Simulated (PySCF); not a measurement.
Which level of theory gave which numbers?

Species: trans-Ti(NCMe)2F4, C4H6F4N2Ti (singlet state).
SMILES: `CC#[N]->[Ti]([F])([F])([F])([F])<-[N]#CC`

The closed-shell ground state was solved 3 times with PySCF (density fitting, gas phase), always in the pcSseg-1 (pcSseg-2 on Ti) basis (273 functions), with these functionals: B3LYP, PBE and PBE0. Isolated species at its PBE0-D3(BJ)/def2-SVP geometry, gas phase.

| row | total energy (Eh) | HOMO (eV) | LUMO (eV) | dipole (D) |
| --- | --- | --- | --- | --- |
| P | -1514.6594 | -8.90 | -1.67 | 0.57 |
| Q | -1513.7190 | -9.22 | -1.38 | 0.58 |
| R | -1513.7298 | -7.18 | -2.23 | 0.56 |

**Question.** Which functional belongs to which row?

**Answer.** P = B3LYP, Q = PBE0, R = PBE. By rising HOMO–LUMO gap: PBE (GGA) 4.95 eV; B3LYP (global hybrid, 20 % exact exchange) 7.23 eV; PBE0 (global hybrid, 25 % exact exchange) 7.84 eV. Total energies of different functionals aren't bounds to one another; each is stationary for its own functional.

Wall-clock times with 17 atoms in the input: B3LYP/pcSseg-1 Ti:pcSseg-2 NMR shielding, 33 s; PBE/pcSseg-1 Ti:pcSseg-2 NMR shielding, 45 s; PBE0/pcSseg-1 Ti:pcSseg-2 NMR shielding, 45 s. They ran on 2 threads of Intel Xeon 6975P-C. This isn't a like-for-like benchmark. The hosts were shared, so the times are rough.
